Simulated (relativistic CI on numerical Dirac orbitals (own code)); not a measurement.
Level scheme of Fm³⁺

Method of calculation: Dirac-Coulomb-Breit CI, KLI orbitals optimised for each configuration, model QED, valence Slater integrals scaled by 0.85, P86 correlation energy added to each configuration (own radial code, finite nucleus).

CI space (outside the closed core [Xe] 4f14 5d10 6s2): 5f11 6p6, 5f10 6p6 6d, 5f10 6p6 7s, 5f10 6p6 7p, 5f11 6p5 6d, 5f10 6p6 5g, 5f13 6p4, 5f12 6p5, 5f9 6p6 6d 7s, 5f9 6p6 7s2. Levels of other configurations are missing.

The lowest level is 5f11 6p6 4I°_15/2, with 90 % of that term; Hund's rules for 5f11 6p6 give 4I° with J = 15/2, in agreement.

| No. | Configuration | Term | J | E (eV) | % | Next component (%) |
| --- | --- | --- | --- | --- | --- | --- |
| 1 | 5f11 6p6 | 4I° | 15/2 | 0.0000 | 90 | 10 2K° |
| 2 | 5f11 6p6 | 2G° | 9/2 | 1.1153 | 41 | 36 4F° |
| 3 | 5f11 6p6 | 2H° | 11/2 | 1.3322 | 55 | 21 4G° |
| 4 | 5f11 6p6 | 4I° | 13/2 | 1.5695 | 97 | 3 2K° |
| 5 | 5f11 6p6 | 2P° | 3/2 | 1.6541 | 36 | 28 2D° |
| 6 | 5f11 6p6 | 4I° | 9/2 | 2.4870 | 34 | 32 4F° |
| 7 | 5f11 6p6 | 2D° | 5/2 | 2.6519 | 49 | 40 4F° |
| 8 | 5f11 6p6 | 4I° | 11/2 | 2.7968 | 48 | 47 4G° |
| 9 | 5f11 6p6 | 4F° | 7/2 | 2.8866 | 83 | 13 2G° |
| 10 | 5f11 6p6 | 4S° | 3/2 | 3.0007 | 46 | 28 4F° |
| 11 | 5f11 6p6 | 2G° | 7/2 | 3.2843 | 35 | 32 4G° |
| 12 | 5f11 6p6 | 2K° | 15/2 | 3.3521 | 77 | 13 2L° |
| 13 | 5f11 6p6 | 4G° | 9/2 | 3.4946 | 58 | 20 4F° |
| 14 | 5f11 6p6 | 2P° | 1/2 | 3.9153 | 86 | 13 4D° |
| 15 | 5f11 6p6 | 2H° | 11/2 | 3.9174 | 50 | 29 4I° |
| 16 | 5f11 6p6 | 2D° | 5/2 | 3.9772 | 44 | 27 4D° |
| 17 | 5f11 6p6 | 2K° | 13/2 | 4.1767 | 57 | 42 2I° |
| 18 | 5f11 6p6 | 4I° | 9/2 | 4.2942 | 40 | 30 4G° |
| 19 | 5f11 6p6 | 4F° | 3/2 | 4.3288 | 34 | 21 2D° |
| 20 | 5f11 6p6 | 4G° | 5/2 | 4.4839 | 46 | 19 2F° |
| 21 | 5f11 6p6 | 2I° | 11/2 | 4.6143 | 57 | 34 2H° |
| 22 | 5f11 6p6 | 4D° | 7/2 | 4.6243 | 75 | 12 2G° |
| 23 | 5f11 6p6 | 2L° | 17/2 | 4.8234 | 100 |  |
| 24 | 5f11 6p6 | 4G° | 7/2 | 5.1525 | 50 | 40 2G° |
| 25 | 5f11 6p6 | 2D° | 5/2 | 5.1983 | 45 | 28 4F° |
| 26 | 5f11 6p6 | 4D° | 3/2 | 5.4619 | 35 | 23 2D° |
| 27 | 5f11 6p6 | 2H° | 9/2 | 5.5779 | 80 | 18 2G° |
| 28 | 5f11 6p6 | 2I° | 13/2 | 5.6407 | 57 | 40 2K° |
| 29 | 5f11 6p6 | 2D° | 3/2 | 6.0874 | 40 | 21 4D° |
| 30 | 5f11 6p6 | 2H° | 9/2 | 6.2323 | 50 | 23 2G° |
| 31 | 5f11 6p6 | 2L° | 15/2 | 6.3691 | 87 | 13 2K° |
| 32 | 5f11 6p6 | 4D° | 5/2 | 6.4598 | 47 | 26 2D° |
| 33 | 5f11 6p6 | 4D° | 1/2 | 6.5198 | 87 | 12 2P° |
| 34 | 5f11 6p6 | 2H° | 11/2 | 6.6905 | 56 | 39 2I° |
| 35 | 5f11 6p6 | 2F° | 7/2 | 6.7147 | 59 | 15 4G° |
| 36 | 5f11 6p6 | 2G° | 7/2 | 7.2160 | 82 | 17 2F° |
| 37 | 5f10(5I) 6d | 6H | 15/2 | 7.8164 | 41 | 25 4I |
| 38 | 5f10(5I) 6d | 6G | 13/2 | 7.9538 | 46 | 22 4H |
| 39 | 5f10(5I) 6d | 6I | 17/2 | 7.9707 | 48 | 23 4K |
| 40 | 5f11 6p6 | 2D° | 3/2 | 8.0088 | 61 | 23 4D° |
| 41 | 5f10(5I) 6d | 6K | 19/2 | 8.2595 | 33 | 33 4L |
| 42 | 5f11 6p6 | 2F° | 5/2 | 8.3410 | 71 | 16 2D° |
| 43 | 5f11 6p6 | 2G° | 9/2 | 8.3771 | 86 | 12 2H° |
| 44 | 5f10(5I) 6d | 6L | 21/2 | 8.8985 | 73 | 24 4M |
| 45 | 5f10(5I) 6d | 6K | 19/2 | 8.9502 | 41 | 39 4L |

Energies count from the lowest computed level; ° marks odd parity. Percentages are summed over parent terms; the parents shown are those of the largest component, closed shells are left out there.

The mean weight of the leading LS term, summed over parents, in these 45 levels is 58 %, and that of the leading jj configuration (from the same eigenvectors) 81 %, so jj coupling describes them better and the LS labels are nominal.

Correlation outside the listed configurations is missing or only estimated: errors of thousands of cm⁻¹ between configurations and terms are usual at this charge. Rates and lifetimes follow the computed energies and can be off by large factors. The fine structure of a lone outer electron comes out too small, for d and f at times inverted, and misplaced configurations move strength between like terms.

LS names give the leading component of a level, which can be under half, so a name can repeat, a term be missing and a line seem to break the LS rules.

Timing: the calculation behind this took 29 s of wall time on one thread (processor not recorded).
